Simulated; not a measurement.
Starting geometry of a relaxation: C3H7Al2 (charge +1), drawn as [AlH2]/[CH]=C/[CH+][AlH2].

```xyz
12

C      1.0526     0.0277    -0.9277
C     -0.0342     0.0047     0.0569
C     -1.2738    -0.3272    -0.2979
Al    -2.7422    -0.3616     1.0170
Al     2.8813     0.5195    -0.3933
H      0.8697    -0.2249    -1.9647
H      0.1830     0.2628     1.0866
H     -1.5088    -0.5881    -1.3226
H     -2.4537     0.0139     2.5421
H     -4.2169    -0.7645     0.5557
H      4.0520     0.5392    -1.4791
H      3.1909     0.8984     1.1268
```
Charge +1, spin multiplicity 1.

Q: Does this structure survive relaxation with PBE0-D3(BJ)/def2-TZVP, restricted, and what comes out?

A: After 10 energy evaluations the energy has fallen by 0.49 eV and the intended bonds are there. The end point (C2v): saddle of order 2 or more (144i, 117i, 17i cm⁻¹; values under 40i may be noise). The lowest imaginary mode moves mainly H11, H10, H12, H9, H7. The symmetry of the start probably held the run here.
Pushed off the saddle, the structure relaxes by a further 0.180 eV and now the bonds are those of the previous point (now against before: Al–C 2.01 against 2.05 Å; C–C–Al–H torsions 90° against 0/180°). The end point (Cs): minimum.

Final geometry:
Bond lengths (Å): C1–C2 1.386, C1–Al5 2.010, C1–H6 1.095, C2–C3 1.386, C2–H7 1.088, C3–Al4 2.010, C3–H8 1.095, Al4–H9 1.571, Al4–H10 1.571, Al5–H11 1.571, Al5–H12 1.571; angles (°): C2–C1–Al5 128.6, C2–C1–H6 113.1, Al5–C1–H6 118.4, C1–C2–C3 121.1, C1–C2–H7 119.4, C3–C2–H7 119.4, C2–C3–Al4 128.6, C2–C3–H8 113.1, Al4–C3–H8 118.4, C3–Al4–H9 113.4, C3–Al4–H10 113.4, H9–Al4–H10 133.2, C1–Al5–H11 113.4, C1–Al5–H12 113.4, H11–Al5–H12 133.2.

Another start of this set ends 2.85 eV lower at this level (bonds 1 Al–Al, 4 Al–C, 4 Al–H, 2 C–C, 4 C–H; C1). Bonds are judged by distance (1.2 times the sum of covalent radii, 1.32 for bridging hydrogen, 1.5 where pieces are held stiffly; atoms across a flat four-ring of two O, N, S or halogen bridges, and doubly bridged s-block atoms, are not joined).
